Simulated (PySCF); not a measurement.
Metal–ligand bonds in Zn(OCH3)1–Y. Gas-phase values, no solvent. One relaxed conformer stands for each flexible species; it need not be the lowest. Multiplicities are imposed; where one is given, others were not computed. Strings in code marks are SMILES.

The LUMO from two functionals at the same geometries (BP86-D3(BJ)/def2-SVP), both in PySCF: PBE-D3(BJ)/def2-TZVP and TPSSh-D3(BJ)/def2-TZVP. 

```json
[
 {"species": "Y = Br ([Zn(OCH3)(Br)])", "PBE-D3(BJ)/def2-TZVP (eV)": "-2.38"},
 {"species": "Y = NH2", "PBE-D3(BJ)/def2-TZVP (eV)": "-1.63"},
 {"species": "Y = OCH3 ([Zn(OCH3)2])", "PBE-D3(BJ)/def2-TZVP (eV)": "-2.06"},
 {"species": "Y = SH ([Zn(OCH3)(SH)])", "PBE-D3(BJ)/def2-TZVP (eV)": "-1.95"}
]
```

Q: What does TPSSh-D3(BJ)/def2-TZVP give for each?

A: 
- Y = Br ([Zn(OCH3)(Br)]): -1.85
- Y = NH2: -1.12
- Y = OCH3 ([Zn(OCH3)2]): -1.51
- Y = SH ([Zn(OCH3)(SH)]): -1.42
Over these rows, drawn at random from the members with no instability flagged (it was tested for open shells, ions and some series alone), PBE minus TPSSh-D3(BJ): mean -0.53 eV, from -0.55 eV to -0.51 eV.
